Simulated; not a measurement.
Ideal-gas functions of AlFH₂OS, SMILES `[OH][Al]([F])[SH]` at 600 K and 1 bar, from a frequency run at PBE0-D4/def2-TZVP.

Molar mass 96.06 g/mol, point group Cs (symmetry number 1), electronic degeneracy 1, moments of inertia 77.844, 163.346, 241.19 u Å². Harmonic wavenumbers (cm⁻¹, unscaled): 160, 226, 228, 255, 316, 470, 597, 658, 812, 955, 2708, 3976.

Use S(trans) = R[1.5 ln M + 2.5 ln T − 1.1517]; rotational temperatures θ = 24.2544 K / I; S(rot) = R[ln(√π/σ · √(T³/θAθBθC)) + 1.5]; for each mode x = 1.438777 ν̃/T, S = R[x/(eˣ − 1) − ln(1 − e⁻ˣ)] and H = RT x/(eˣ − 1); 1 cm⁻¹ = 0.0119627 kJ/mol; R = 8.31446 J/(mol·K).

Task: By hand: the entropy, in J/(mol·K).

Result: Translation 180.3. Rotation: θ = 0.3116, 0.1485, 0.1006 K, giving 119.3. Vibration, mode by mode: 16.33, 13.51, 13.44, 12.53, 10.82, 7.75, 6.01, 5.33, 3.97, 3.03, 0.09, 0.01, in all 92.8. Electronic 0.0. Sum 392.4 J/(mol·K).

Task: By hand: H − E and G − E in kJ/mol, counted from the electronic energy.

Result: Zero-point energy ½ × 11361 × 0.0119627 = 68.0; thermal vibration 28.5; translation, rotation and pV give 4 RT = 20.0. H − E = 116.5 kJ/mol, and G − E = 116.5 − 600 × 392.4/1000 = -118.9 kJ/mol.

Vibration gives 24 % of the entropy. The sum counts one conformer and one mirror image; others add a mixing term.

Wall-clock times of runs on this molecule (6 atoms): PBE0-D4/def2-TZVP relaxation, 27 s; PBE0-D4/def2-TZVP vibrational analysis, 2.2 min. They ran on 2 threads (processor not recorded). The program was a development build.
